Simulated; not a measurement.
Ar+, 17 electrons, occupied as [Ne] 3s2 3p5 (the NIST ground configuration). All-electron calculation, non-relativistic Kohn-Sham, exchange-only LDA, spin-polarised, spherical densities, point nucleus; open shells are filled with parallel spins first. Program: a radial shooting solver on a logarithmic mesh with Libxc functionals.

Normalised radial functions P(r) = r R(r), r in bohr:

r           3p up
0.006479   0.0023
0.008237   0.0036
0.01047    0.0058
0.01331    0.0091
0.01692    0.0142
0.02169    0.0224
0.02757    0.0343
0.03505    0.0520
0.04455    0.0773
0.05664    0.1124
0.072      0.1591
0.09153    0.2175
0.1164     0.2844
0.1479     0.3512
0.188      0.4019
0.239      0.4134
0.3039     0.3595
0.3863     0.2199
0.4911    -0.0069
0.6243    -0.2927
0.7936    -0.5772
1.017     -0.7888
1.293     -0.8508
1.644     -0.7626
2.089     -0.5721
2.656     -0.3550
3.377     -0.1769
4.293     -0.0677
5.457     -0.0187

3p up: eigenvalue -21.334 eV, 1 radial node at r = 0.488 bohr, <r> = 1.56 bohr, 90 % of the charge inside 2.43 bohr.

Timing: the calculation behind this took 0.08 s of wall time on one thread (processor not recorded).
